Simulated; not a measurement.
The nobelium ion No2+, 100 electrons, occupied as [Rn] 5f14.

Method: Dirac Kohn-Sham, PBE, spin-unpolarised, spherical densities, finite nucleus; Fermi nuclear charge, rms radius 5.9 fm (estimated from 0.836 A^(1/3) + 0.57 fm); computed with a radial shooting solver on a logarithmic mesh with Libxc functionals.

Energy parts (Ry):
| part | energy |
|---|---|
| total | -73517.9752 |
| kinetic | 96018.2423 |
| electron-nucleus | -195292.5461 |
| Hartree | 26922.2852 |
| exchange-correlation | -1165.9566 |

Orbitals (lengths in bohr, moments of r in powers of bohr; <r^-3> diverges for s and p1/2):
orbital,occ.,eigenvalue (Ry),<r^2>,<r^-3>
1s1/2,2,-10986.77,0.0001930,-
2s1/2,2,-2138.092,0.002789,-
2p1/2,2,-2072.977,0.001866,-
2p3/2,4,-1596.260,0.003019,51770
3s1/2,2,-557.3492,0.01816,-
3p1/2,2,-526.6658,0.01609,-
3p3/2,4,-413.9017,0.02209,13450
3d3/2,4,-365.6827,0.01635,2419
3d5/2,6,-344.3649,0.01792,1739
4s1/2,2,-150.6746,0.08252,-
4p1/2,2,-136.2257,0.08109,-
4p3/2,4,-105.3443,0.1064,3757
4d3/2,4,-82.59170,0.1031,648.4
4d5/2,6,-77.17498,0.1107,451.6
4f5/2,6,-47.19214,0.09900,118.3
4f7/2,8,-45.66969,0.1025,109.0
5s1/2,2,-35.58292,0.3341,-
5p1/2,2,-29.52131,0.3541,-
5p3/2,4,-21.39455,0.4657,980.8
5d3/2,4,-12.53665,0.5582,146.0
5d5/2,6,-11.34487,0.6040,99.44
6s1/2,2,-5.76130,1.637,-
6p1/2,2,-3.94951,2.042,-
6p3/2,4,-2.73021,3.016,133.3
5f5/2,6,-1.61841,1.308,14.16
5f7/2,8,-1.44626,1.428,12.50

The highest occupied level is 5f7/2 at -19.677 eV. The electron density at the nucleus is 1.449e+07 e/bohr^3. The density falls to 0.001 e/bohr^3 at r = 3.46 bohr. For comparison, the ionisation energy in NIST's Atomic Spectra Database is 25.8 eV (semi-empirical). In exact Kohn-Sham theory the highest level is minus the ionisation energy, but local and semilocal functionals leave it too shallow, through self-interaction and a potential that decays too fast; potentials with the right tail come closer. Summed over all electrons, <r^2> = 51.39 bohr^2, which gives a Langevin (diamagnetic) susceptibility term of -40.7 x 10^-6 cm^3/mol.

Run time: the calculation behind this took 0.26 s of wall time on one thread (processor not recorded).
